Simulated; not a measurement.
Computed with an electronic-structure code on PBE0-D4/def2-TZVP structures; ΔE is electronic, products minus reactants. CCSD(T)/CBS adds triple-zeta CCSD(T) − MP2 to the extrapolated MP2 energy (def2 sets, frozen cores). This one scheme is used for every species. DFT in def2-TZVPP. HSE06 is defined as in plane-wave codes. def2 core potentials past Kr. For Hf outer-core shells are correlated without core-valence functions, which leaves a few kJ/mol of doubt a bond. Each species was taken in one conformer, which may not be the lowest.

Reaction (formal exchange of groups at the Hf–N bond): `C[N](C)[Hf]([NH2])([OH])[Cl]` + `C#C` → `C#[C][Hf]([OH])([Cl])[N](C)C` + NH₃

| level | ΔE (kcal/mol) | difference from CCSD(T)/CBS |
| --- | --- | --- |
| revPBE-D4 | 4.3 | -0.4 |
| BLYP-D4 | 5.2 | 0.5 |
| B97M-V | 3.3 | -1.4 |
| PBE0 | 4.8 | 0.1 |
| r2SCANh | 4.7 | 0.0 |
| HSE06 | 4.7 | 0.0 |
| LC-ωPBE | 6.7 | 2.0 |
| RPA@PBE/def2-TZVPP | 2.9 | -1.8 |
| MP2/def2-SVP | 5.6 | 0.9 |
| CCSD/def2-SVP | 6.6 | 1.9 |
| CCSD(T)/CBS | 4.7 | 0 |

Largest T1 diagnostic among the species: 0.015.

Leaving LDA and LC-ωPBE aside and taking each functional with its dispersion term where it has one, the values, not all of them listed here, spread over 3.0 kcal/mol, from B97M-V to CAM-B3LYP-D4. LDA lies +1.8 kcal/mol from PBE without D4. At CCSD(T), def2-SVP lies +1.3 kcal/mol from the extrapolated value and def2-TZVPP −0.9 kcal/mol. In def2-TZVPP, CCSD(T) changes the Hartree–Fock value by −1.0 kcal/mol (the triples alone add −0.6 kcal/mol) and MP2 changes it by −1.5 kcal/mol.

CCSD(T)/CBS has its own doubt, a few kJ/mol and more with outer-core shells, so smaller differences from it don't rank the levels.

Wall times of runs on species here (4 to 16 atoms): CCSD(T)/def2-SVP single point (4 runs), 0.25 to 4.7 s each on 2 threads, plus one NVIDIA H100 GPU for 2 of the runs; PBE0-D4/def2-TZVP vibrational analysis (4 runs), 6 s to 3.7 min each on 2 threads, plus one NVIDIA H100 GPU for 2 of the runs. The processor was AMD EPYC 7R13 (where recorded). Some hosts and some GPUs were shared, so the times are rough. The program was a development build.
